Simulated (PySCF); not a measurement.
## C6H4ClNO2: calculation and literature

Geometry:
| atom | x (Å) | y (Å) | z (Å) |
| --- | --- | --- | --- |
| O1 | -2.245 | 1.120 | 0.190 |
| N2 | -1.662 | 0.077 | -0.005 |
| O3 | -2.190 | -1.001 | -0.163 |
| C4 | -0.196 | 0.123 | -0.057 |
| C5 | 0.448 | 1.341 | 0.140 |
| C6 | 1.835 | 1.385 | 0.090 |
| C7 | 2.550 | 0.210 | -0.157 |
| Cl8 | 4.273 | 0.265 | -0.221 |
| C9 | 1.895 | -1.008 | -0.352 |
| C10 | 0.507 | -1.052 | -0.301 |
| H11 | -0.148 | 2.234 | 0.328 |
| H12 | 2.371 | 2.323 | 0.240 |
| H13 | 2.476 | -1.911 | -0.543 |
| H14 | -0.043 | -1.981 | -0.447 |

Measured values that the calculation should reproduce: δ $^{13}$C C7 141.6 ppm (measured; solution, CDCl3; Viesser, Ducati, Tormena, Autschbach, PCCP 2018 (ESI)).
δ $^{13}$C C7 140.1 ppm (measured; solution, DMSO-d6; Viesser, Ducati, Tormena, Autschbach, PCCP 2018 (ESI)).

- geometry from PBE0-D3(BJ)/def2-SVP
- shieldings: GIAO B3LYP/pcSseg-1
- run in PySCF 2.14
- no solvent, one computed conformer, non-relativistic, averaged over atoms made equivalent by symmetry, fast rotation or ring inversion

Question: Set the calculated values beside the experiment.

Answer: 
Reference values: measured (solution, CDCl3; Viesser, Ducati, Tormena, Autschbach, PCCP 2018 (ESI)).
```csv
atoms,quantity,reference,computed,"computed, scaled"
C7,δ $^{13}$C,141.6,155.7,149.2
```

Reference values: measured (solution, DMSO-d6; Viesser, Ducati, Tormena, Autschbach, PCCP 2018 (ESI)).
```json
{"atoms": "C7", "quantity": "δ $^{13}$C", "reference": "140.1", "computed": "155.7", "computed, scaled": "149.2"}
```

Computed shifts are σ(ref) − σ with the named reference compound (TMS for H and C) calculated as an isolated molecule at the same level. The measured values may be among those fitted. Expected solution values come from regression of measured δ (H and C: mostly CDCl3, vs TMS) on computed σ: $^{13}$C (scatter 1.1 ppm rms, 1.5 ppm with the 1 outlier that the fit left out). A few per cent of atoms miss by over 2 rms, more outside the fitted compound classes.

Question: How far are the unscaled $^{13}$C shifts from the references?

Answer: Mean signed difference +14.85 ppm, mean absolute 14.85 ppm over 2 comparisons; the largest is +15.6 ppm at C7 (aromatic carbon bearing chlorine).

Carbons that carry Cl, above all several Cl atoms, come out too deshielded, partly because spin–orbit coupling is missing.

Timing: the B3LYP/pcSseg-1 NMR shielding run behind this (14 atoms in its input) needed 40 s on one thread (processor not recorded).
